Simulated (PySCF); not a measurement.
Löwdin shares of the frontier orbitals

Compound: Cu(THT)(NH2), C4H10CuNS (singlet state).
Z-matrix (Å and degrees, PBE0-D3(BJ)/def2-SVP geometry), rows numbered from 1:
```
Cu
S   1  2.2203
C   2  1.8508  1   99.90
C   3  1.5265  2  106.57  1  -103.65
C   4  1.5242  3  107.71  2    29.99
C   5  1.5180  4  105.81  3   -48.58
H   3  1.0986  2  108.42  1   134.31
H   3  1.0980  2  107.55  1    17.00
H   4  1.1005  3  110.55  2   152.93
H   4  1.1023  3  109.66  2   -89.01
H   5  1.1031  4  110.30  3    69.45
H   5  1.1012  4  112.17  3  -170.07
H   6  1.0979  2  108.22  1   -44.79
H   6  1.1009  2  108.10  1  -162.65
N   1  1.8296  2  171.47  3    52.24
H  15  1.0234  1  110.81  2  -125.35
H  15  1.0235  1  110.56  2   120.26
```

Level of theory: PySCF 2.14.0, density-fitted response routines, TDDFT CAM-B3LYP/def2-SVPD, vertical, gas phase, core orbitals frozen in the response.

Kohn–Sham orbitals with the atoms that hold most of them (Löwdin shares over 4%, at most four atoms; ? is withheld):

```json
{"orbital": "LUMO+2", "ε (eV)": "1.02", "atoms": "S2 34%, Cu1 31%, C3 6%, C6 5%"}
{"orbital": "LUMO+1", "ε (eV)": "0.55", "atoms": "Cu1 30%, S2 24%, C3 8%, H7 6%"}
{"orbital": "LUMO", "ε (eV)": "?", "atoms": "S2 42%, Cu1 21%, C6 9%, C3 6%"}
{"orbital": "HOMO", "ε (eV)": "-6.51", "atoms": "?"}
{"orbital": "HOMO-1", "ε (eV)": "-7.73", "atoms": "?"}
{"orbital": "HOMO-2", "ε (eV)": "-8.62", "atoms": "Cu1 45%, S2 29%, N15 12%"}
{"orbital": "HOMO-3", "ε (eV)": "-8.80", "atoms": "Cu1 91%"}
```

Task: Give the leading atoms of the HOMO.

Result: N15 (bonded to Cu and 2 H) 58%; Cu1 (bonded to N and S) 22%; H16 (bonded to N) 9%; H17 (bonded to N) 9%. By element: nitrogen 58%, copper 22%, hydrogen 17% or more.

Task: Which atoms hold the HOMO-1, and with what shares?

Result: Cu1 (bonded to N and S) 64%; N15 (bonded to Cu and 2 H) 20%; H17 (bonded to N) 4%; H16 (bonded to N) 4%. By element: copper 64%, nitrogen 20%, hydrogen 8% or more.

Task: What is the LUMO energy, and the HOMO–LUMO gap?

Result: ε(LUMO) = 0.44 eV; the gap is 6.95 eV (0.2553 hartree).

Task: How does S1 compare with the orbital gap of 6.95 eV?

Result: S1 is at 4.19 eV (f = 0.0098), 2.75 eV below the gap, made of HOMO→LUMO (81%). Without the coupling terms of the response equations the lowest excitation would equal the gap.

Task: Give energy, strength and leading configuration of S1 and S3, and follow the Löwdin shares of the leading atoms from the occupied to the empty orbital.

Result: 
- S1 (4.19 eV, f 0.0098), HOMO→LUMO (81%): N15 58% → at most 6%, Cu1 22% → 21%, S2 at most 4% → 42%; the Löwdin share of copper is 22% in HOMO and 21% in LUMO
- S3 (4.91 eV, f 0.023), HOMO-1→LUMO (76%): Cu1 64% → 21%, N15 20% → at most 6%, S2 at most 5% → 42%; the Löwdin share of copper is 64% in HOMO-1 and 21% in LUMO

Timing: the TDDFT CAM-B3LYP/def2-SVPD run behind this (17 atoms in its input) took 2.1 min of wall time on one thread of Arm Neoverse V1, with a peak memory of 1.4 GiB. The host was shared with other jobs.
